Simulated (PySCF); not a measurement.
**Ionisation energy of Cf⁷⁷⁺ by level of theory**

Cf⁷⁷⁺ [Ar] 3d3 [3d3/2^3, M_J = 3/2] → Cf⁷⁸⁺ [Ar] 3d2 [3d3/2^2, M_J = 2], as a difference of total energies. Computed with PySCF 2.14 in an even-tempered Gaussian basis (15 s from 31 bohr⁻², ratio 2.8; 13 p from 40 bohr⁻², ratio 2.8; 8 d from 40 bohr⁻², ratio 2.8; 3 f from 130 bohr⁻², ratio 3), with the two-component X2C-1e Hamiltonian. Correlated levels: [Ne] frozen; the 72 highest virtual spinors dropped. "Screened" scales the spin-orbit matrix elements by Boettger's factors to mimic the two-electron term; Breit and QED terms are absent.

| method | ionisation energy (eV) |
| --- | --- |
| GHF (spin-free) | 10194.2 |
| GMP2 (spin-free) | 10194.0 |
| GHF (screened spin-orbit) | 10340.4 |
| GMP2 (screened spin-orbit) | 10341.3 |

Breit and QED terms and the two-electron picture change are absent.

The spin-free rows relax to the high-spin LS determinant and lack the spin-orbit shift.

The labels give the starting determinants; with spin-orbit coupling the two ends relaxed to ⟨J²⟩ = 3.75, ⟨L²⟩ = 7.55, ⟨S²⟩ = 2.19 and ⟨J²⟩ = 6.00, ⟨L²⟩ = 10.15, ⟨S²⟩ = 1.67.

For comparison: 10330 ± 120 eV (theoretical estimate listed by NIST; NIST Atomic Spectra Database, ionization energies).
